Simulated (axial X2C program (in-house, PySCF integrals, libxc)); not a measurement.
# Worked dissociation energy of CnBr⁻: PBE0, scalar-relativistic

All values were computed with an in-house relativistic program for diatomic molecules. Spin-free means the one-electron spin-free X2C Hamiltonian. Basis: Cn dyall-av2z [13s15p12d8f], Br dyall-av2z [8s9p6d] (cores contracted in-house); Gaussian nuclei, density fitting, unrestricted open shells. Masses: Cn 285 u (mass number), Br 78.918 u.

Molecular state: M_S = 0, Λ = 0 (closed shell).

- E(Cn) (2M_S = 0, M_L = 0): -47026.576388 hartree
- E(Br-) (2M_S = 0, M_L = 0): -2606.099631 hartree
- E(CnBr⁻) at Re: -49632.686577 hartree
- ωe: 68.0 cm⁻¹
- ωexe: 0.567 cm⁻¹

Question: Work out De and D0.

Answer: De = -47026.576388 + (-2606.099631) − (-49632.686577) = 0.01056 hartree = 0.287 eV. The zero-point energy is ωe/2 − ωexe/4 = 34 cm⁻¹ = 0.004 eV, so D0 = 0.283 eV.

Occupations by symmetry block were frozen at the best pattern of an incomplete PBE0 search. De is counted from the lowest determinant-based energies of the atoms at the same level, without counterpoise correction. Spin–orbit coupling changes these values markedly for this molecule (Re by over 0.02 Å or De by over 0.25 eV), so the spin-free numbers are a model.

Each atomic determinant is the lowest at this level and need not be a pure term. Totals compare only within one Hamiltonian and basis.

The calculation behind this (2 atoms in its input) needed 6.1 s of wall time on one thread of Arm Neoverse V1. The host was shared, so the time is rough.
